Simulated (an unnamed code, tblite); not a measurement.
Forces on the cluster Al₅N₅ at its B3LYP-D4/def2-SVP geometry. The state is a singlet with charge 0.

The xTB rows come from tblite. The restricted singlet is unstable towards broken spin symmetry in Hartree–Fock (as tested in another run); at PBE-D4/def2-TZVP this wasn't settled. Another isomer (singlet) lies 2.03 eV lower at PBE0-D4/def2-TZVP; other spin states weren't run for this one.

GFN1-xTB (tblite), largest force 0.99 eV/Å:

```xyz
10
positions Å, forces eV/Å
Al   -2.894    1.294   -0.832    0.174   -0.629    0.173
Al    0.754    0.236    0.088   -0.741   -0.231   -0.086
Al    2.814    2.579   -0.003    0.014    0.759   -0.144
Al   -1.755   -2.752    0.292   -0.186    0.626   -0.176
Al    3.703   -0.536    0.761    0.406   -0.623    0.194
N    -0.927    0.877   -0.369   -0.467    0.232   -0.143
N    -0.324   -1.269    0.224   -0.267   -0.459    0.049
N    -2.508   -0.786   -0.293   -0.535   -0.172   -0.064
N     2.448    0.768    0.286    0.939    0.290    0.109
N    -1.311   -0.411   -0.154    0.662    0.207    0.088
```

GFN2-xTB (tblite), largest force 2.04 eV/Å:

```
Al 1.016 -1.316 0.486
Al -0.529 -0.163 -0.059
Al -0.359 -0.936 0.121
Al 0.167 1.686 -0.349
Al -0.792 0.579 -0.252
N -1.277 -1.583 0.108
N -1.885 0.590 -0.488
N 1.377 0.432 0.158
N 1.261 0.391 0.143
N 1.020 0.321 0.133
```

PBE-D4/def2-TZVP (unnamed code), largest force 0.83 eV/Å:

```
Al 0.002 -0.104 0.024
Al 0.016 0.007 0.005
Al -0.052 -0.087 0.008
Al -0.056 0.087 -0.030
Al -0.092 0.046 -0.023
N 0.058 0.527 -0.112
N 0.323 -0.407 0.145
N -0.790 -0.250 -0.096
N 0.210 0.061 0.022
N 0.380 0.120 0.057
```

Wall-clock with 10 atoms in the input: PBE-D4/def2-TZVP single point in the unnamed code, 7.5 s on 4 threads, on Arm Neoverse V2. Time covers all that its run computed. The hosts were shared with other jobs. The unnamed code was a development build.
